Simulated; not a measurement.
Species: Zn3+. Configuration: [Ar] 3d8.75 4d0.25 (fractional occupations, a model configuration).

All-electron calculation, scalar-relativistic Kohn-Sham, r2SCAN, spin-polarised, spherical densities, finite nucleus; open shells are filled with parallel spins first; meta-GGA in the generalised Kohn-Sham scheme; Fermi nuclear charge, rms radius 3.9283 fm. Program: a radial shooting solver on a logarithmic mesh with Libxc functionals.

Energy parts (hartree):
total: -1793.45314
kinetic: 1822.16995
electron-nucleus: -4277.46535
Hartree: 732.36819
exchange-correlation: -70.52593

Orbitals (lengths in bohr, moments of r in powers of bohr):
1s down: occ. 1; eigenvalue (hartree) -352.8153; <r^4> 0.00002991; <r> 0.05032
1s up: occ. 1; eigenvalue (hartree) -352.8152; <r^4> 0.00002991; <r> 0.05032
2s up: occ. 1; eigenvalue (hartree) -44.69797; <r^4> 0.006314; <r> 0.2259
2s down: occ. 1; eigenvalue (hartree) -44.65590; <r^4> 0.006296; <r> 0.2258
2p up: occ. 3; eigenvalue (hartree) -38.90016; <r^4> 0.004701; <r> 0.1983
2p down: occ. 3; eigenvalue (hartree) -38.86854; <r^4> 0.004684; <r> 0.1981
3s up: occ. 1; eigenvalue (hartree) -6.60925; <r^4> 0.4441; <r> 0.6752
3s down: occ. 1; eigenvalue (hartree) -6.53387; <r^4> 0.4480; <r> 0.6764
3p up: occ. 3; eigenvalue (hartree) -4.85548; <r^4> 0.5824; <r> 0.7031
3p down: occ. 3; eigenvalue (hartree) -4.78052; <r^4> 0.5904; <r> 0.7051
3d up: occ. 5; eigenvalue (hartree) -2.02745; <r^4> 1.528; <r> 0.8015
3d down: occ. 3.75; eigenvalue (hartree) -1.95394; <r^4> 1.609; <r> 0.8099
4s up: occ. 0; eigenvalue (hartree) -1.33687; <r^4> 31.51; <r> 2.003
4s down: occ. 0; eigenvalue (hartree) -1.30196; <r^4> 30.74; <r> 1.995
4p up: occ. 0; eigenvalue (hartree) -1.00358; <r^4> 61.28; <r> 2.354
4p down: occ. 0; eigenvalue (hartree) -0.96576; <r^4> 58.66; <r> 2.331
4d up: occ. 0.25; eigenvalue (hartree) -0.58943; <r^4> 256.8; <r> 3.383

The highest occupied level is 4d up at -16.039 eV. The configuration is held as typed, so some empty levels lie below it. The electron density at the nucleus is 2.531e+04 e/bohr^3 (large components only). Summed over all electrons, <r^2> = 15.40 bohr^2, which gives a Langevin (diamagnetic) susceptibility term of -12.2 x 10^-6 cm^3/mol. The density falls to 0.001 e/bohr^3 at r = 2.97 bohr. Spin moment in Bohr magnetons: 1.5. The spin density at the nucleus is -0.313 e/bohr^3 (1s 0.004, 2s -1.382, 3s 1.065).

Cost: the run behind this took 0.24 s of wall time on one thread (processor not recorded).
